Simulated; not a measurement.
Question: Es4+, 95 electrons, occupied as [Rn] 5f9 (the NIST ground configuration). All-electron calculation, Dirac Kohn-Sham, PBE, spin-unpolarised, spherical densities, finite nucleus; open shells fill j = l - 1/2 first; Fermi nuclear charge, rms radius 5.85 fm (estimated from 0.836 A^(1/3) + 0.57 fm). Program: a radial shooting solver on a logarithmic mesh with Libxc functionals. Some entries of the table are withheld. Estimate them.

| orbital | occ. | eigenvalue (hartree) | <1/r> (bohr^-1) |
|---|---|---|---|
| 1s1/2 | 2 | -5094.705 | 140.5 |
| 2s1/2 | 2 | -980.4672 | 36.18 |
| 2p1/2 | 2 | -949.3405 | (1) |
| 2p3/2 | 4 | -745.4246 | (2) |
| 3s1/2 | 2 | -254.4510 | 13.04 |
| 3p1/2 | 2 | -239.9021 | 12.97 |
| 3p3/2 | 4 | -192.0217 | 9.940 |
| 3d3/2 | 4 | -169.0407 | (3) |
| 3d5/2 | 6 | -159.7690 | (4) |
| 4s1/2 | 2 | -68.76370 | (5) |
| 4p1/2 | 2 | -61.99078 | 5.494 |
| 4p3/2 | 4 | -49.05185 | 4.456 |
| 4d3/2 | 4 | -38.32648 | (6) |
| 4d5/2 | 6 | -36.01609 | (7) |
| 4f5/2 | 6 | -21.88628 | 3.844 |
| 4f7/2 | 8 | -21.24866 | 3.770 |
| 5s1/2 | 2 | -17.05109 | 2.537 |
| 5p1/2 | 2 | (8) | 2.427 |
| 5p3/2 | 4 | (9) | 2.032 |
| 5d3/2 | 4 | -6.84499 | 1.815 |
| 5d5/2 | 6 | -6.34873 | 1.737 |
| 6s1/2 | 2 | -3.74094 | (10) |
| 6p1/2 | 2 | -2.88038 | 0.9719 |
| 6p3/2 | 4 | -2.30181 | 0.8117 |
| 5f5/2 | 6 | -1.86549 | 1.262 |
| 5f7/2 | 3 | -1.79146 | 1.230 |

Answer: 
(1) 2p1/2 <1/r> (bohr^-1): 36.24
(2) 2p3/2 <1/r> (bohr^-1): 24.82
(3) 3d3/2 <1/r> (bohr^-1): 9.844
(4) 3d5/2 <1/r> (bohr^-1): 9.283
(5) 4s1/2 <1/r> (bohr^-1): 5.598
(6) 4d3/2 <1/r> (bohr^-1): 4.282
(7) 4d5/2 <1/r> (bohr^-1): 4.085
(8) 5p1/2 eigenvalue (hartree): -14.26456
(9) 5p3/2 eigenvalue (hartree): -10.93911
(10) 6s1/2 <1/r> (bohr^-1): 1.080

The run behind this took 0.21 s (wall time) on one thread (processor not recorded).
